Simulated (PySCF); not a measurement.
PySCF job for B(H)3 cation (BH₃), SMILES B (connectivity only; charge and spin as stated), charge +1, multiplicity 2, M06-2X/def2-TZVPD. Geometry: r2SCAN-D4/def2-TZVPD. The spin state was assumed, not searched. The isomer is the one that the SMILES or the coordinates give; other isomers of the formula were not compared.

```python
import numpy as np
from pyscf import gto, scf, dft, lo
from pyscf.data import radii
from pyscf.prop.polarizability import uks as pol

mol = gto.M(
    atom='''
    B     0.00000000    0.00000000   -0.11726441
    H     0.00000000   -0.71644350    0.93810200
    H     0.00000000   -0.00000000   -1.28988194
    H     0.00000000    0.71644349    0.93810200
    ''',
    basis='def2-TZVPD',
    charge=1,
    spin=1,
    max_memory=1600,
    verbose=4,
)
mf = dft.UKS(mol, xc='m06-2x').density_fit(auxbasis='def2-universal-jkfit')
mf.grids.level = 4
mf.conv_tol = 1e-10
mf.max_cycle = 100
mf.kernel()
fine, coarse = mf.grids, dft.Grids(mol).set(level=1).build(with_non0tab=True)
for _ in range(3):  # follow internal instabilities
    mf.grids = coarse
    mo, _, stable, _ = mf.stability(return_status=True, nroots=4)
    mf.grids = fine
    if stable:
        break
    mf.kernel(mf.make_rdm1(mo, mf.mo_occ))
mf.analyze()

# [left out here: the lines that compute and print the populations, bond orders and multipoles]
```

Program output:

```
[...]
  HOMO = -0.694948120522  LUMO = -0.42185176288  gap/eV = 7.43133
Extra cycle  E= -26.1535940538882  delta_E= -3.06e-13  |g|= 2.81e-07  |ddm|= 8.25e-07
converged SCF energy = -26.1535940538882  <S^2> = 0.75247946  2S+1 = 2.0024779
tot grids = 12600
uhf_internal: lowest eigs of H = [0.3163122  0.34891081 0.44222134 0.58657293]
<class 'pyscf.df.df_jk.DFUKS'> wavefunction is stable in the internal stability analysis
**** SCF Summaries ****
Total Energy =                         -26.153594053888153
Nuclear Repulsion Energy =               7.226464647734840
One-electron Energy =                  -45.812916772676651
Two-electron Energy =                   12.432858071053660
Two-electron Coulomb Energy =           17.201505255461303
DFT Exchange-Correlation Energy =       -4.768647184407643
HOMO-LUMO gap [eV] =                     7.431330408433932
**** MO energy ****
                             alpha | beta                alpha | beta
MO #1   energy= -7.4570581641382   | -7.45473213586165  occ= 1 | 1
MO #2   energy= -0.979599404891792 | -0.914843022045627 occ= 1 | 1
MO #3   energy= -0.794764872817153 | -0.786552607026872 occ= 1 | 1
MO #4   energy= -0.69494812052181  | -0.42185176288049  occ= 1 | 0
MO #5   energy= -0.348118682279788 | -0.320661645389821 occ= 0 | 0
MO #6   energy= -0.18018173672105  | -0.165427840376188 occ= 0 | 0
MO #7   energy= -0.162495058874875 | -0.138667617786195 occ= 0 | 0
MO #8   energy= -0.139901370766671 | -0.129813415540846 occ= 0 | 0
MO #9   energy= -0.104764547255103 | -0.101003981204608 occ= 0 | 0
MO #10  energy= -0.0884609917293351 | -0.0764667441666411 occ= 0 | 0
MO #11  energy= -0.0781412608317957 | -0.0736759364159536 occ= 0 | 0
MO #12  energy= -0.0637397652623626 | -0.069562591208543 occ= 0 | 0
MO #13  energy= -0.0557629305783383 | -0.0633949904996444 occ= 0 | 0
MO #14  energy= -0.0538216844182429 | -0.0450784094864556 occ= 0 | 0
MO #15  energy= -0.00841660389249609 | 0.00263518296961607 occ= 0 | 0
MO #16  energy= -0.00525914508941475 | 0.0282171398454873 occ= 0 | 0
MO #17  energy= 0.0173077285167871 | 0.0290298257888408 occ= 0 | 0
MO #18  energy= 0.0704338966659617 | 0.0678298953150194 occ= 0 | 0
MO #19  energy= 0.0840314630471323 | 0.0804636193310554 occ= 0 | 0
MO #20  energy= 0.0852050249676287 | 0.0884893436406555 occ= 0 | 0
MO #21  energy= 0.0955353988480254 | 0.0896509203310175 occ= 0 | 0
MO #22  energy= 0.100493144197675  | 0.0901797777965254 occ= 0 | 0
MO #23  energy= 0.119300516242971  | 0.127262437354226  occ= 0 | 0
MO #24  energy= 0.151910879429248  | 0.146451091231787  occ= 0 | 0
MO #25  energy= 0.160747764892683  | 0.174500123007611  occ= 0 | 0
MO #26  energy= 0.194880475793008  | 0.202277773911545  occ= 0 | 0
MO #27  energy= 0.219016249867293  | 0.221090588793372  occ= 0 | 0
MO #28  energy= 0.290964767663533  | 0.2920491134711    occ= 0 | 0
MO #29  energy= 0.310489354821816  | 0.310036274426777  occ= 0 | 0
MO #30  energy= 0.320683571846292  | 0.335965438655965  occ= 0 | 0
MO #31  energy= 0.355520500708876  | 0.362834532925152  occ= 0 | 0
MO #32  energy= 0.399054783495748  | 0.412012521546171  occ= 0 | 0
MO #33  energy= 0.494911513228214  | 0.520038891112993  occ= 0 | 0
MO #34  energy= 0.518117634259433  | 0.544842000528099  occ= 0 | 0
MO #35  energy= 0.599071850311555  | 0.617761967835085  occ= 0 | 0
MO #36  energy= 0.643529359011302  | 0.648595391743276  occ= 0 | 0
MO #37  energy= 0.827233550640368  | 0.840626963789809  occ= 0 | 0
MO #38  energy= 0.835346502040131  | 0.861067619097543  occ= 0 | 0
MO #39  energy= 0.868492297383586  | 0.908360479447328  occ= 0 | 0
MO #40  energy= 1.20324209280839   | 1.32970927452776   occ= 0 | 0
MO #41  energy= 1.21476095364801   | 1.34414361372469   occ= 0 | 0
MO #42  energy= 1.34682722835429   | 1.37373961236362   occ= 0 | 0
MO #43  energy= 1.35272273124122   | 1.39614047930499   occ= 0 | 0
MO #44  energy= 1.38390231479071   | 1.45300096951979   occ= 0 | 0
MO #45  energy= 1.46330510008732   | 1.54564132385609   occ= 0 | 0
MO #46  energy= 1.4867702927416    | 1.57683831217901   occ= 0 | 0
MO #47  energy= 1.5132958989202    | 1.59840271024478   occ= 0 | 0
MO #48  energy= 1.5614856725639    | 1.60176542934758   occ= 0 | 0
MO #49  energy= 1.57386973184681   | 1.62577683520261   occ= 0 | 0
MO #50  energy= 1.58028026986362   | 1.64765042322189   occ= 0 | 0
MO #51  energy= 1.63571430882254   | 1.70589632634682   occ= 0 | 0
MO #52  energy= 1.76619060800513   | 1.8225442493094    occ= 0 | 0
MO #53  energy= 1.88906106810943   | 1.91261044781231   occ= 0 | 0
MO #54  energy= 1.9207560455946    | 1.93110282744902   occ= 0 | 0
MO #55  energy= 1.98509188974648   | 2.02858024805199   occ= 0 | 0
MO #56  energy= 2.11165597548729   | 2.15746118528584   occ= 0 | 0
MO #57  energy= 2.26135395201625   | 2.30047637228497   occ= 0 | 0
MO #58  energy= 2.38356761605248   | 2.52396144772414   occ= 0 | 0
MO #59  energy= 2.49306555414119   | 2.69405676238746   occ= 0 | 0
MO #60  energy= 2.78930092047035   | 2.87506565820373   occ= 0 | 0
MO #61  energy= 2.90964289610504   | 3.34916805308789   occ= 0 | 0
MO #62  energy= 3.01349544971795   | 3.43418966337068   occ= 0 | 0
MO #63  energy= 3.19681296539313   | 3.50404079969711   occ= 0 | 0
MO #64  energy= 13.9823294514737   | 14.0315570977892   occ= 0 | 0

To work with the spin densities directly, `use mulliken_meta_spin()` only printing them here.

 ** Mulliken spin pop alpha/beta on meta-lowdin orthogonal AOs **
 ** Mulliken Spin Density (per AO)  **
spin_pop of  0 B 1s       -0.00002
spin_pop of  0 B 2s        0.00720
spin_pop of  0 B 3s        0.00114
spin_pop of  0 B 4s        0.00007
spin_pop of  0 B 5s        0.00001
spin_pop of  0 B 6s        0.00002
spin_pop of  0 B 2px      -0.00000
spin_pop of  0 B 2py       0.52004
spin_pop of  0 B 2pz      -0.01582
spin_pop of  0 B 3px       0.00000
spin_pop of  0 B 3py       0.00722
spin_pop of  0 B 3pz       0.00089
spin_pop of  0 B 4px       0.00000
spin_pop of  0 B 4py       0.00005
spin_pop of  0 B 4pz      -0.00004
spin_pop of  0 B 3dxy      0.00000
spin_pop of  0 B 3dyz      0.00322
spin_pop of  0 B 3dz^2    -0.00100
spin_pop of  0 B 3dxz      0.00000
spin_pop of  0 B 3dx2-y2    0.00054
spin_pop of  0 B 4dxy      0.00000
spin_pop of  0 B 4dyz      0.00028
spin_pop of  0 B 4dz^2    -0.00021
spin_pop of  0 B 4dxz      0.00000
spin_pop of  0 B 4dx2-y2   -0.00000
spin_pop of  0 B 5dxy      0.00000
spin_pop of  0 B 5dyz      0.00009
spin_pop of  0 B 5dz^2    -0.00001
spin_pop of  0 B 5dxz      0.00000
spin_pop of  0 B 5dx2-y2    0.00001
spin_pop of  0 B 4f-3      0.00001
spin_pop of  0 B 4f-2      0.00000
spin_pop of  0 B 4f-1      0.00005
spin_pop of  0 B 4f+0     -0.00014
spin_pop of  0 B 4f+1      0.00000
spin_pop of  0 B 4f+2      0.00019
spin_pop of  0 B 4f+3      0.00000
spin_pop of  1 H 1s        0.24039
spin_pop of  1 H 2s        0.00244
spin_pop of  1 H 3s        0.00041
spin_pop of  1 H 2px       0.00000
spin_pop of  1 H 2py      -0.00019
spin_pop of  1 H 2pz       0.00087
spin_pop of  1 H 3px       0.00000
spin_pop of  1 H 3py       0.00054
spin_pop of  1 H 3pz       0.00071
spin_pop of  2 H 1s       -0.01636
spin_pop of  2 H 2s        0.00027
spin_pop of  2 H 3s        0.00013
spin_pop of  2 H 2px      -0.00000
spin_pop of  2 H 2py       0.00080
spin_pop of  2 H 2pz      -0.00016
spin_pop of  2 H 3px       0.00000
spin_pop of  2 H 3py       0.00123
spin_pop of  2 H 3pz      -0.00004
spin_pop of  3 H 1s        0.24039
spin_pop of  3 H 2s        0.00244
spin_pop of  3 H 3s        0.00041
spin_pop of  3 H 2px       0.00000
spin_pop of  3 H 2py      -0.00019
spin_pop of  3 H 2pz       0.00087
spin_pop of  3 H 3px       0.00000
spin_pop of  3 H 3py       0.00054
spin_pop of  3 H 3pz       0.00071
 ** Mulliken Spin Density (per atom)  **
spin density of  0 B =      0.52379
spin density of  1 H =      0.24517
spin density of  2 H =     -0.01412
spin density of  3 H =      0.24517
 ** Mulliken pop alpha/beta on meta-lowdin orthogonal AOs **
 ** Mulliken pop       alpha | beta **
pop of  0 B 1s        0.99992 | 0.99994
pop of  0 B 2s        0.50622 | 0.49902
pop of  0 B 3s        0.00643 | 0.00528
pop of  0 B 4s        0.00031 | 0.00024
pop of  0 B 5s        0.00007 | 0.00007
pop of  0 B 6s        0.00005 | 0.00003
pop of  0 B 2px       0.00000 | 0.00000
pop of  0 B 2py       0.52004 | 0.00000
pop of  0 B 2pz       0.54140 | 0.55722
pop of  0 B 3px       0.00000 | 0.00000
pop of  0 B 3py       0.00722 | 0.00000
pop of  0 B 3pz       0.00945 | 0.00856
pop of  0 B 4px       0.00000 | 0.00000
pop of  0 B 4py       0.00005 | 0.00000
pop of  0 B 4pz       0.00076 | 0.00080
pop of  0 B 3dxy      0.00000 | 0.00000
pop of  0 B 3dyz      0.00322 | 0.00000
pop of  0 B 3dz^2     0.00170 | 0.00270
pop of  0 B 3dxz      0.00000 | 0.00000
pop of  0 B 3dx2-y2    0.00071 | 0.00017
pop of  0 B 4dxy      0.00000 | 0.00000
pop of  0 B 4dyz      0.00028 | 0.00000
pop of  0 B 4dz^2     0.00021 | 0.00042
pop of  0 B 4dxz      0.00000 | 0.00000
pop of  0 B 4dx2-y2    0.00000 | 0.00001
pop of  0 B 5dxy      0.00000 | 0.00000
pop of  0 B 5dyz      0.00009 | -0.00000
pop of  0 B 5dz^2     0.00014 | 0.00015
pop of  0 B 5dxz      0.00000 | 0.00000
pop of  0 B 5dx2-y2    0.00001 | 0.00001
pop of  0 B 4f-3      0.00001 | 0.00000
pop of  0 B 4f-2      0.00000 | 0.00000
pop of  0 B 4f-1      0.00005 | 0.00000
pop of  0 B 4f+0      0.00114 | 0.00127
pop of  0 B 4f+1      0.00000 | 0.00000
pop of  0 B 4f+2      0.00041 | 0.00022
pop of  0 B 4f+3      0.00000 | 0.00000
pop of  1 H 1s        0.47923 | 0.23884
pop of  1 H 2s        0.00719 | 0.00476
pop of  1 H 3s        0.00123 | 0.00083
pop of  1 H 2px       0.00000 | 0.00000
pop of  1 H 2py       0.00063 | 0.00082
pop of  1 H 2pz       0.00133 | 0.00046
pop of  1 H 3px       0.00000 | 0.00000
pop of  1 H 3py       0.00072 | 0.00018
pop of  1 H 3pz       0.00105 | 0.00034
pop of  2 H 1s        0.40437 | 0.42072
pop of  2 H 2s        0.00715 | 0.00688
pop of  2 H 3s        0.00186 | 0.00172
pop of  2 H 2px       0.00000 | 0.00000
pop of  2 H 2py       0.00080 | 0.00000
pop of  2 H 2pz       0.00149 | 0.00165
pop of  2 H 3px       0.00000 | 0.00000
pop of  2 H 3py       0.00123 | -0.00000
pop of  2 H 3pz       0.00043 | 0.00047
pop of  3 H 1s        0.47923 | 0.23884
pop of  3 H 2s        0.00719 | 0.00476
pop of  3 H 3s        0.00123 | 0.00083
pop of  3 H 2px       0.00000 | 0.00000
pop of  3 H 2py       0.00063 | 0.00082
pop of  3 H 2pz       0.00133 | 0.00046
pop of  3 H 3px       0.00000 | 0.00000
pop of  3 H 3py       0.00072 | 0.00018
pop of  3 H 3pz       0.00105 | 0.00034
In total             4.00000 | 3.00000
 [note: PySCF takes these on meta-Lowdin orbitals]
 ** Mulliken atomic charges   ( Nelec_alpha | Nelec_beta ) **
charge of  0B =      0.32401  (     2.59989      2.07610 )
charge of  1H =      0.26238  (     0.49139      0.24623 )
charge of  2H =      0.15123  (     0.41732      0.43145 )
charge of  3H =      0.26238  (     0.49139      0.24623 )

WARN: System has nonzero charge 1; the dipole moment is origin-dependent.
Location of origin: [0. 0. 0.]

Dipole moment(X, Y, Z, Debye):  0.00000, -0.00000,  1.10726
Mulliken charges [0.1197 0.3286 0.2231 0.3286] spin [ 0.5122  0.246  -0.0043  0.246 ]
lowdin charges [0.5905 0.1764 0.0568 0.1764] spin [0.5446 0.219  0.0173 0.219 ]
meta_lowdin charges [0.324  0.2624 0.1512 0.2624] spin [ 0.5238  0.2452 -0.0141  0.2452]
bond order B1-H2: Mayer 0.725, Wiberg (Lowdin) 0.767
bond order B1-H3: Mayer 0.934, Wiberg (Lowdin) 0.947
bond order H2-H3: Mayer 0.002, Wiberg (Lowdin) 0.109
bond order B1-H4: Mayer 0.725, Wiberg (Lowdin) 0.767
bond order H2-H4: Mayer 0.094, Wiberg (Lowdin) 0.259
bond order H3-H4: Mayer 0.002, Wiberg (Lowdin) 0.109
dipole / D [ 0.     -0.      1.1073] traceless quadrupole (Buckingham) / D A [[-1.3072  0.      0.    ]
 [ 0.     -0.8813 -0.    ]
 [ 0.     -0.      2.1885]]
ESP charges [0.4281 0.2277 0.1164 0.2277]
Isotropic polarizability 12.996576093
Polarizability anisotropy 4.64791893806
```

The run converged.
